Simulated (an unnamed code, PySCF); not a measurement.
norbornadiene (C7H8), SMILES C1=CC2C=CC1C2.

Geometry optimised at ωB97X-D3(BJ)/def2-SVP. The values are those of a single conformer.

Vertical ionisation energy (IE) and electron affinity (EA) in eV. Rows of orbital energies are one-electron estimates. Where ΔSCF, EOM or ADC give a negative EA the extra electron is unbound and the value depends on the basis.

| level | IE | EA |
|---|---|---|
| −ε(HOMO), −ε(LUMO), M06-2X/def2-TZVP (PySCF) | ___ | ___ |
| ΔSCF, CAM-B3LYP/def2-SVPD (unnamed code), final states of multiplicity 2 and 2 | 8.61 | -1.46 |

Fill in the missing entries. (The exact figures need the calculation; the answer reports its results.)


- −ε(HOMO), −ε(LUMO), M06-2X/def2-TZVP (PySCF), IE: 7.67
- −ε(HOMO), −ε(LUMO), M06-2X/def2-TZVP (PySCF), EA: -0.53

What vertical singlet–triplet gap does ΔSCF give with CAM-B3LYP/def2-SVPD (unnamed code)? (Estimate from the structure and the level; the computed values follow.)

3.73 eV (triplet above singlet where positive).
